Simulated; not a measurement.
Ag13+, configuration [Ar] 3d10 4s2 4p4. Calculated with a radial shooting solver on a logarithmic mesh with Libxc functionals: scalar-relativistic Kohn-Sham, RPBE, spin-polarised, spherical densities, point nucleus; open shells are filled with parallel spins first (spin-orbit coupling, left out, can overturn this in heavy ions).

X-ray form factor f0, the Fourier transform of the density (f0(0) = 34):

sin(theta)/lambda (1/angstrom)  f0 (electrons)
0.05                                    33.859
0.1                                     33.443
0.15                                    32.774
0.2                                     31.888
0.25                                    30.827
0.3                                     29.639
0.4                                     27.070
0.5                                     24.502
0.6                                     22.135
0.8                                     18.220
1                                       15.155
1.25                                    12.029
1.5                                      9.567
2                                        6.626

The calculation behind this took 0.19 s of wall time on one thread (processor not recorded).
